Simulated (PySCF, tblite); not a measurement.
Species: C5H16N2Si.
Atom-mapped SMILES: `[CH3:1][N:2]([CH3:3])[NH:4][Si:5]([CH3:6])([CH3:7])[CH3:8]` (hydrogens: H9, H10, H11 on C1; H12, H13, H14 on C3; H15 on N4; H16, H17, H18 on C6; H19, H20, H21 on C7; H22, H23, H24 on C8)

Geometry (GFN2-xTB, Å), atoms numbered from 1 in this order:
```xyz
24
C5H16N2Si angstrom
C     -2.382   -1.286   -0.505
N     -1.571   -0.200    0.010
C     -2.302    1.050    0.055
N     -0.388   -0.077   -0.743
Si     1.139    0.046    0.061
C      1.390   -1.573    1.032
C      2.424    0.257   -1.329
C      1.247    1.511    1.284
H     -1.778   -2.190   -0.507
H     -3.239   -1.430    0.151
H     -2.744   -1.095   -1.527
H     -1.645    1.818    0.458
H     -3.162    0.935    0.712
H     -2.653    1.371   -0.939
H     -0.536    0.270   -1.688
H      1.478   -2.427    0.367
H      0.545   -1.753    1.688
H      2.285   -1.540    1.645
H      2.345   -0.538   -2.063
H      3.432    0.235   -0.929
H      2.301    1.201   -1.849
H      1.143    2.468    0.780
H      2.195    1.524    1.813
H      0.460    1.443    2.030
```

Computed, not measured: PBE0/pcSseg-1 in PySCF (dipole) on a GFN2-xTB geometry, gas phase.

Take the most abundant isotopes and a rigid rotor. The values belong to one conformer with, in the numbering `[CH3:1][N:2]([CH3:3])[NH:4][Si:5]([CH3:6])([CH3:7])[CH3:8]`, C1–N2–N4–Si5 -132°.

**Question.** Give the principal moments of inertia and the rotational constants in GHz.

**Answer.** Ia = 220.78, Ib = 488.22, Ic = 528.42 u·Å²; 505379 MHz·u·Å²/I gives 2289, 1035 and 956.4 MHz, that is A = 2.2891, B = 1.0351, C = 0.9564 GHz.

**Question.** Classify the top.

**Answer.** An asymmetric top. Ray's parameter κ = (2B − A − C)/(A − C) = -0.882; −1 is the prolate and +1 the oblate limit.

**Question.** Is it planar, by Δ = Ic − Ia − Ib?

**Answer.** Not planar: Δ = Ic − Ia − Ib = -180.59 u·Å². For a rigid frame Δ = −2 Σ m c², so Σ m c² = 90.29 u·Å² lies off the ab plane: 28.83 from hydrogen and 61.47 from heavier atoms. The atom farthest from that plane is 2.19 Å away.

**Question.** Where do the levels up to J = 2 lie, in MHz?

**Answer.** Above 0(0,0):
J = 1: 1(0,1) 1992, 1(1,1) 3245, 1(1,0) 3324
J = 2: 2(0,2) 5971, 2(1,2) 7150, 2(1,1) 7386, 2(2,1) 11148, 2(2,0) 11152
Those of J = 1 are B + C, A + C and A + B.

**Question.** Which types of transition are allowed, and where do some lines up to J = 2 fall?

**Answer.** The dipole components are |μa| = 0.75 D, |μb| = 0.40 D, |μc| = 0.82 D. The squared components, which scale the intensities, stand as 0.85 : 0.24 : 1.00 (a : b : c). Some lines, for components of 0.1 D or more:

```tsv
type	branch	J(Ka,Kc)	MHz	lower level (cm⁻¹)
c	Q	2(1,2) ← 2(0,2)	1179	0.199
c	Q	1(1,1) ← 1(0,1)	1254	0.066
b	Q	1(1,0) ← 1(0,1)	1333	0.066
b	Q	2(1,1) ← 2(0,2)	1415	0.199
a	R	1(0,1) ← 0(0,0)	1992	0.000
b	R	2(0,2) ← 1(1,1)	2726	0.108
b	R	1(1,1) ← 0(0,0)	3245	0.000
c	R	1(1,0) ← 0(0,0)	3324	0.000
c	Q	2(2,1) ← 2(1,1)	3762	0.246
a	R	2(1,2) ← 1(1,1)	3904	0.108
a	R	2(0,2) ← 1(0,1)	3979	0.066
b	Q	2(2,1) ← 2(1,2)	3998	0.238
a	R	2(1,1) ← 1(1,0)	4062	0.111
b	R	2(1,2) ← 1(0,1)	5158	0.066
c	R	2(1,1) ← 1(0,1)	5395	0.066
b	R	2(2,1) ← 1(1,0)	7824	0.111
c	R	2(2,0) ← 1(1,0)	7827	0.111
c	R	2(2,1) ← 1(1,1)	7902	0.108
b	R	2(2,0) ← 1(1,1)	7906	0.108
```

**Question.** Estimate the classical rotational partition function at 200 K, 298.15 K and 500 K.

**Answer.** Point group C1, symmetry number σ = 1; q = (√π/σ)·√((kT/h)³/(ABC)), k/h = 20836.6 MHz/K: 317000 at 200 K, 577000 at 298.15 K, 1250000 at 500 K.

Its GFN2-xTB frequencies are all real (lowest 24 cm⁻¹). These are rigid-rotor constants of the computed structure; measured ground-state constants (B0) also hold zero-point vibration. A rigid rotor knows nothing of inversion at nitrogen or internal rotation, which can split or shift real lines. Quadrupole hyperfine structure (14N) is left out.

Time and hardware: one of the runs behind this, the PBE0/pcSseg-1 NMR shielding run (24 atoms in its input), took 84 s of wall time on one thread (processor not recorded).
